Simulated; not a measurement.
A set of 12 reactions (group exchange), with CCSD(T)/CBS values in kJ/mol:

```tsv
reaction	ΔE
`CC(=O)[O][SnH3]` + `COCCCl` → `Cl[CH2][SnH3]` + `COCOC(C)=O`	96.6
`[NH]=[Nb]([NH2])([F])[F]` + CH₄ → `[CH3][Nb](=[NH])([NH2])[F]` + H–F	178.4
`O[SiH](S)[SiH2][SiH3]` + `C=O` → `O=C[SiH](O)S` + `[SiH3][SiH3]`	9.8
`[F][GeH2][Cl]` + `CBC(C)N` → `C[BH][GeH2][Cl]` + `CC(N)F`	85.5
`[BH2][GaH][SiH3]` + `C[SiH3]` → `[BH2][GaH][SiH2]C` + SiH₄	3.9
`CB(F)[NH][AlH2]` + `[Cl][InH2]` → `[AlH2][InH][Cl]` + `CB(N)F`	41.9
`C/C=C(\F)OC` + `[AlH3]` → `CO/C(F)=[CH]/[AlH2]` + CH₄	-77.6
`N[SiH](Cl)O[SiH3]` + `[F][GeH3]` → `N[SiH](Cl)[GeH2][F]` + `O[SiH3]`	122.3
`BB(C)C[SiH3]` + `CC(=N)CI` → `N=C([SiH3])CI` + `BB(C)CC`	58.8
`[BH2][GaH][CH2]CF` + `C[SiH3]` → `[BH2][GaH][SiH2]C` + `CCF`	-21.7
`[NH]=[Nb]([NH2])([F])[F]` + CH₄ → `[CH3][Nb](=[NH])([F])[F]` + NH₃	105.8
`CCBO[SiH3]` + `NCO[SiH3]` → `[SiH3]BO[SiH3]` + `CCOCN`	180.3
```

Isolated molecules relaxed with PBE0-D4/def2-TZVP; ΔE leaves out vibrations. CBS: MP2 limit from def2 TZ/QZ plus the TZ coupled-cluster correction, frozen cores. This one scheme is used for every species. Double bonds are as drawn, so ΔE can hold a change between cis and trans. DFT in def2-TZVPP. B3LYP here is the variant with VWN-RPA as its local correlation; programs differ in this. def2 core potentials past Kr. For Ga, Ge, I, In, Nb, Sn outer-core shells are correlated without core-valence functions, which leaves a few kJ/mol of doubt a bond. Scalar relativity is left out up to krypton. Each species was taken in one conformer, which may not be the lowest. Close contacts that the SMILES don't draw, and that count in the energies: Sn···O 2.65 Å in `CC(=O)[O][SnH3]`; Al···F 2.01 Å in `CB(F)[NH][AlH2]`.

Task: Give the mean, mean absolute and largest difference (level minus CCSD(T)/CBS, kJ/mol) for: PBE0-D4, B3LYP-D4, B2PLYP, PBE, r2SCAN, PBE0, B3LYP, HF/def2-TZVPP, MP2/def2-TZVPP, SCS-MP2/def2-TZVPP, CCSD(T)/def2-TZVPP, HF/def2-QZVPP, MP2/def2-QZVPP, SCS-MP2/def2-QZVPP. (Best estimate.)

Result: Computed: 
| level | mean | mean absolute | largest |
| --- | --- | --- | --- |
| PBE0-D4 | -4.1 | 7.4 | -14.1 |
| B3LYP-D4 | -1.1 | 5.2 | 18.2 |
| B2PLYP | 0.8 | 4.1 | 18.9 |
| PBE | -7.3 | 10.8 | -26.3 |
| r2SCAN | -0.4 | 5.9 | 23.6 |
| PBE0 | -4.6 | 7.9 | -15.4 |
| B3LYP | -1.9 | 7.4 | 24.8 |
| HF/def2-TZVPP | 4.6 | 8.6 | 27.5 |
| MP2/def2-TZVPP | 3.0 | 4.8 | 11.1 |
| SCS-MP2/def2-TZVPP | 3.3 | 4.5 | 9.6 |
| CCSD(T)/def2-TZVPP | 0.1 | 1.9 | -5.9 |
| HF/def2-QZVPP | 5.5 | 9.1 | 28.3 |
| MP2/def2-QZVPP | 3.3 | 4.6 | 12.0 |
| SCS-MP2/def2-QZVPP | 3.7 | 4.5 | 11.2 |

The largest T1 diagnostic in the set is 0.020, for `[NH]=[Nb]([NH2])([F])[F]` (customary mark 0.02).

CCSD(T)/CBS is a level of theory with its own doubt, and the functionals carry their triple-zeta basis error, so these figures describe this set and don't rank the functionals.

Wall times of runs on species here (2 to 15 atoms): PBE0-D4/def2-TZVPP single point (43 runs), 0.15 to 6 s each on 2 to 4 threads, plus one NVIDIA H100 GPU for 2 of the runs; B3LYP-D4/def2-TZVPP single point (43 runs), 0.25 to 9.5 s each on 2 to 4 threads, plus one NVIDIA H100 GPU for 2 of the runs; CCSD(T)/def2-QZVPP single point (7 runs), 0.75 to 12 s each on 2 to 4 threads; PBE0-D4/def2-TZVP relaxation (43 runs), 0.76 s to 2 min each on 2 to 4 threads, plus one NVIDIA H100 GPU for 2 of the runs; PBE0-D4/def2-TZVP vibrational analysis (30 runs), 1.2 s to 4 min each on 2 to 4 threads, plus one NVIDIA H100 GPU for one of the runs; CCSD(T)/def2-TZVPP single point (43 runs), 0.25 s to 16 min each on 2 to 4 threads, plus one NVIDIA H100 GPU for 3 of the runs. They ran on various AMD EPYC, Arm Neoverse and Intel Xeon processors (where recorded). Some hosts and some GPUs were shared, so the times are rough. The program was a development build.
